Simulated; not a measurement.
`C[SiH2]OC(F)F` + `N[SiH2]F` → `C[SiH2]N[SiH2]F` + `OC(F)F`  (ligand exchange at the Si–O bond)

Program: an electronic-structure code. Geometries: PBE0-D4/def2-TZVP. ΔE: electronic, gas phase. CCSD(T)/CBS is the MP2 limit (def2-TZVPP, def2-QZVPP) plus CCSD(T) − MP2 in def2-TZVPP, frozen cores. Functionals use def2-TZVPP. B3LYP here is the variant with VWN-RPA as its local correlation; programs differ in this. Each species was taken in one conformer, which may not be the lowest.

`C[SiH2]OC(F)F`:

```xyz
12

C     0.053   -1.553   -0.914
Si    0.493   -0.662    0.651
O    -0.524    0.637    0.940
C    -0.488    1.841    0.351
F    -0.006    1.749   -0.923
F    -1.739    2.324    0.259
H     0.200   -0.909   -1.783
H    -0.989   -1.877   -0.895
H     0.684   -2.438   -1.029
H     1.894   -0.164    0.613
H     0.294   -1.518    1.843
H     0.129    2.570    0.886
```

`N[SiH2]F`:

```xyz
7

N     0.890   -0.402   -0.380
Si   -0.584    0.138    0.262
F    -0.798    1.727    0.200
H     1.044   -0.474   -1.372
H     1.754   -0.320    0.128
H    -0.624   -0.219    1.697
H    -1.682   -0.449   -0.536
```

`C[SiH2]N[SiH2]F`:

Cartesian coordinates in Å:
```
C -1.815 -0.606 -0.958
Si -0.114 0.149 -1.067
N 0.430 0.810 0.445
Si 1.593 0.172 1.515
F 0.973 -0.909 2.524
H -1.833 -1.414 -0.223
H -2.558 0.139 -0.663
H -2.117 -1.014 -1.927
H -0.126 1.224 -2.098
H 0.892 -0.880 -1.439
H -0.086 1.608 0.790
H 2.131 1.260 2.363
H 2.631 -0.538 0.737
```

`OC(F)F`:

Cartesian coordinates in Å:
```
O -0.296 0.935 -0.475
C 0.282 -0.188 -0.008
F -0.436 -1.289 -0.339
F 0.345 -0.186 1.346
H -1.186 1.003 -0.107
H 1.289 -0.275 -0.418
```

| level | ΔE (kJ/mol) | difference from CCSD(T)/CBS |
| --- | --- | --- |
| PBE-D4 | 22.9 | -4.5 |
| r2SCAN-D4 | 29.1 | 1.7 |
| PBE0-D4 | 23.3 | -4.1 |
| B3LYP-D4 | 28.9 | 1.5 |
| ωB97X-V | 29.2 | 1.8 |
| PBE | 24.7 | -2.7 |
| PBE0 | 25.0 | -2.4 |
| B3LYP | 31.8 | 4.4 |
| MP2/def2-TZVPP | 26.2 | -1.2 |
| SCS-MP2/def2-TZVPP | 27.9 | 0.5 |
| CCSD/def2-TZVPP | 27.4 | 0.0 |
| HF/def2-QZVPP | 35.6 | 8.2 |
| MP2/def2-QZVPP | 27.2 | -0.2 |
| SCS-MP2/def2-QZVPP | 28.8 | 1.4 |
| HF/CBS(def2) | 35.7 | 8.3 |
| MP2/CBS(def2) | 27.5 | 0.1 |
| CCSD(T)/CBS | 27.4 | 0 |

Largest T1 diagnostic among the species: 0.012.

In def2-TZVPP, CCSD(T) changes the Hartree–Fock value by −8.8 kJ/mol (the triples alone add −1.3 kJ/mol) and MP2 changes it by −8.8 kJ/mol.

CCSD(T)/CBS has its own doubt, a few kJ/mol and more with outer-core shells, so smaller differences from it don't rank the levels.

Wall-clock times of runs on species here (6 to 13 atoms): PBE-D4/def2-TZVPP single point (4 runs), 1.4 to 3.3 s each; B3LYP-D4/def2-TZVPP single point (4 runs), 1.8 to 6.5 s each; r2SCAN-D4/def2-TZVPP single point (4 runs), 2.4 to 6.5 s each; MP2/def2-QZVPP single point (4 runs), 7.5 to 32 s each; PBE0-D4/def2-TZVP relaxation (4 runs), 12 to 47 s each; CCSD(T)/def2-TZVPP single point (4 runs), 18 s to 7 min each. They ran on 2 to 4 threads of Arm Neoverse V1 (where recorded). Some hosts were shared with other jobs. The program was a development build.
